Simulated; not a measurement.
Results of a calculation; reference values are marked as such.
P III, configuration [Ne] 3s2 4p1 (not the ground configuration).

Level of theory: scalar-relativistic Kohn-Sham, exchange-only LDA, spin-polarised, spherical densities, finite nucleus; open shells are filled with parallel spins first; Fermi nuclear charge, rms radius 3.1889 fm (a radial shooting solver on a logarithmic mesh with Libxc functionals).

Energy parts (hartree):
total: -338.08425
kinetic: 339.61197
electron-nucleus: -795.76906
Hartree: 138.04258
exchange: -19.96974

Orbitals (lengths in bohr, moments of r in powers of bohr; r(90%) holds 90 % of the orbital's charge):
orbital  occ.  eigenvalue (hartree)  r(90%)
1s up       1             -77.38867   0.186
1s down     1             -77.38714   0.186
2s up       1              -7.43290   0.819
2s down     1              -7.43094   0.819
2p up       3              -5.64988   0.811
2p down     3              -5.64749   0.811
3s up       1              -1.39356    2.52
3s down     1              -1.38290    2.50
3p up       0              -1.02703    2.88
3p down     0              -1.01399    2.82
4s up       0              -0.48630    5.82
4s down     0              -0.41144    5.77
4p up       1              -0.39003    6.57
4p down     0              -0.31147    6.79

The highest occupied level is 4p up at -10.613 eV. The configuration is held as typed, so some empty levels lie below it. The electron density at the nucleus is 2378 e/bohr^3 (large components only). The density falls to 0.001 e/bohr^3 at r = 4.79 bohr.

Run time: the run behind this needed 0.09 s (wall time) on one thread (processor not recorded).
